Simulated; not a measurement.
System: C3H3N2 (charge -1, singlet). It need not be the lowest isomer of its formula. Whether it binds its extra electron was not tested at this geometry. 
Coordinates optimised at B3LYP-D3(BJ)/def2-TZVP:
SMILES: [c-]1cn[nH]c1
```xyz
8

C      0.2076    -1.2792     0.3168
C      1.1271    -0.2170     0.0242
N      0.5941     0.9833    -0.2639
N     -0.7311     0.7434    -0.1676
C     -0.9791    -0.5749     0.1713
H      2.2126    -0.2764     0.0098
H     -1.3727     1.4993    -0.3408
H     -2.0149    -0.8840     0.2772
```
Charge -1, spin multiplicity 1.

Basis-set convergence of Hartree-Fock and MP2 correlation energies (hartree) with the program. Valence correlation only, unless marked. No spin-orbit coupling. No relativistic terms. This anion needs diffuse functions, which these sets lack.

The Hartree-Fock reference is unstable (checked in the largest basis), which strains HF and MP2. 

```tsv
basis	functions	E(HF)	E(corr, MP2)
cc-pVDZ	85	-224.14107	-0.73457
cc-pVTZ	192	-224.20571	-0.90089
cc-pVQZ	365	-224.22524	-0.96103
cc-pV5Z	620	…	…
```

Q: Complete the blanks.

A: 
- cc-pV5Z, E(HF): -224.23144
- cc-pV5Z, E(corr, MP2): -0.98523
